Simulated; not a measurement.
The numbers below are computed, except where a source is named.
All-electron atom: At62+ in [Ar] 3d5. Code: a radial shooting solver on a logarithmic mesh with Libxc functionals. Model: Dirac Kohn-Sham, relativistic LDA (MacDonald-Vosko exchange, VWN5 correlation), spin-unpolarised, spherical densities, finite nucleus; open shells fill j = l - 1/2 first; Fermi nuclear charge, rms radius 5.5391 fm.

Spin-orbit splittings of the eigenvalues, e(l+1/2) - e(l-1/2), with zeta = 2 splitting/(2l+1) and mean radii in bohr:

shell  occ.  splitting (eV)  zeta (eV)  <r> j=l-1/2  <r> j=l+1/2
2p        6            2588       1725      0.05192      0.06102
3p        6           647.8      431.9       0.1493       0.1638
3d        5           143.0      57.22       0.1404       0.1448
4p        0           242.2      161.5       0.2984       0.3183

Time and hardware: the calculation behind this needed 0.05 s (wall time) on one thread (processor not recorded).
